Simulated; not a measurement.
Computed with an electronic-structure code on PBE0-D4/def2-TZVP structures; ΔE is electronic, products minus reactants. CBS: MP2 limit from def2 TZ/QZ plus the TZ coupled-cluster correction, frozen cores. Functionals use def2-TZVPP. B3LYP here is the variant with VWN-RPA as its local correlation; programs differ in this. HSE06 is defined as in plane-wave codes. For Ge, Ti outer-core shells are correlated without core-valence functions, which leaves a few kJ/mol of doubt a bond. Scalar relativity is left out up to krypton. One conformer a species, not always the lowest.

Consider the redistribution: `CC1=CC(C(F)(F)F)=[O+][Ti-]([OH])([OH])([Cl])[O]1` + `C[N](C)[Ge]([Cl])([N](C)C)[N](C)C` → `CC1=CC(C(F)(F)F)=[O+][Ti-]([OH])([Cl])([Cl])[O]1` + `C[N](C)[Ge]([OH])([N](C)C)[N](C)C`.

| level | ΔE (kJ/mol) | difference from CCSD(T)/CBS |
| --- | --- | --- |
| LDA (SPW92) | 30.7 | 4.0 |
| PBE-D4 | 32.3 | 5.6 |
| revPBE-D4 | 33.2 | 6.5 |
| BLYP-D4 | 31.9 | 5.2 |
| r2SCAN-D4 | 28.6 | 1.9 |
| B97M-V | 26.5 | -0.2 |
| PBE0-D4 | 31.0 | 4.3 |
| B3LYP-D4 | 30.8 | 4.1 |
| r2SCANh-D4 | 28.6 | 1.9 |
| r2SCAN0-D4 | 28.4 | 1.7 |
| HSE06-D4 | 30.7 | 4.0 |
| BHLYP-D4 | 29.1 | 2.4 |
| ωB97M-V | 33.2 | 6.5 |
| B2PLYP | 25.7 | -1.0 |
| PBE-QIDH | 26.6 | -0.1 |
| PBE | 30.6 | 3.9 |
| revPBE | 30.0 | 3.3 |
| r2SCAN | 28.2 | 1.5 |
| PBE0 | 29.4 | 2.7 |
| B3LYP | 28.1 | 1.4 |
| r2SCANh | 28.0 | 1.3 |
| r2SCAN0 | 27.8 | 1.1 |
| HSE06 | 29.2 | 2.5 |
| BHLYP | 26.8 | 0.1 |
| CAM-B3LYP | 30.5 | 3.8 |
| RPA@PBE/def2-TZVPP | 27.1 | 0.4 |
| HF/def2-SVP | 34.7 | 8.0 |
| MP2/def2-SVP | 33.9 | 7.2 |
| CCSD/def2-SVP | 37.2 | 10.5 |
| CCSD(T)/def2-SVP | 33.3 | 6.6 |
| HF/def2-TZVPP | 23.7 | -3.0 |
| MP2/def2-TZVPP | 26.6 | -0.1 |
| SCS-MP2/def2-TZVPP | 26.7 | 0.0 |
| CCSD/def2-TZVPP | 28.6 | 1.9 |
| CCSD(T)/def2-TZVPP | 27.0 | 0.3 |
| HF/def2-QZVPP | 22.4 | -4.3 |
| MP2/def2-QZVPP | 26.0 | -0.7 |
| SCS-MP2/def2-QZVPP | 26.0 | -0.7 |
| MP2/CBS(def2) | 26.3 | -0.4 |
| CCSD/CBS(def2) | 28.3 | 1.6 |
| CCSD(T)/CBS | 26.7 | 0 |

Largest T1 diagnostic among the species: 0.021, so the coupled-cluster value is less sure than usual.

Leaving LDA and LC-ωPBE aside and taking each functional with its dispersion term where it has one, the values, not all of them listed here, spread over 8.2 kJ/mol, from B2PLYP to ωB97X-V. At CCSD(T), def2-SVP lies +6.6 kJ/mol from the extrapolated value and def2-TZVPP +0.3 kJ/mol.

CCSD(T)/CBS has its own doubt, a few kJ/mol and more with outer-core shells, so smaller differences from it don't rank the levels.

Wall-clock times of runs on species here (19 to 30 atoms): BLYP-D4/def2-TZVPP single point (4 runs), 2.1 to 3.8 s each; PBE0-D4/def2-TZVPP single point (4 runs), 2.4 to 4.7 s each; r2SCAN0-D4/def2-TZVPP single point (4 runs), 2.6 to 4.8 s each; B3LYP-D4/def2-TZVPP single point (4 runs), 3.2 to 4.9 s each; CCSD(T)/def2-SVP single point (4 runs), 6 to 7.5 s each; CCSD(T)/def2-TZVPP single point (4 runs), 1.7 to 1.8 min each. They ran on one NVIDIA H100 GPU, with 11 threads of AMD EPYC 7R13. The hosts were shared, and the program was a development build.
